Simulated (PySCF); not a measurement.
Excitations are Tamm–Dancoff values on a coarser integration grid. The basis has no diffuse functions, so Rydberg states are missing or too high.

Cartesian coordinates (Å):
```xyz
19

C      2.7148     1.5317     1.2953
O      2.4571     0.5100     0.3715
C      1.1832     0.1682     0.1154
C      0.0686     0.7681     0.7146
C     -1.2119     0.3352     0.3784
C     -1.3975    -0.6872    -0.5480
C     -2.7817    -1.1070    -0.9411
F     -3.6514    -0.9546     0.0640
F     -3.2504    -0.3850    -1.9687
F     -2.8229    -2.3889    -1.3203
C     -0.2819    -1.2870    -1.1423
C      0.9956    -0.8652    -0.8153
H      2.2756     2.4930     0.9760
H      3.8053     1.6398     1.3473
H      2.3327     1.2810     2.3004
H      0.1858     1.5680     1.4456
H     -2.0787     0.7992     0.8531
H     -0.4208    -2.0965    -1.8615
H      1.8787    -1.3228    -1.2643
```
Charge 0, multiplicity 1.

**Question.** What S1 oscillator strength, S1 excitation (TDA), LUMO, T1 excitation (TDA) and HOMO does PySCF with M06-2X/def2-TZVP // PBE0-D3(BJ)/def2-SVP give?

**Answer.** 
| Quantity | Value |
|---|---|
| S1 oscillator strength | 0.019 |
| S1 excitation (TDA) | 5.36 eV |
| LUMO | 0.07 eV |
| T1 excitation (TDA) | 4.32 eV |
| HOMO | -8.09 eV |
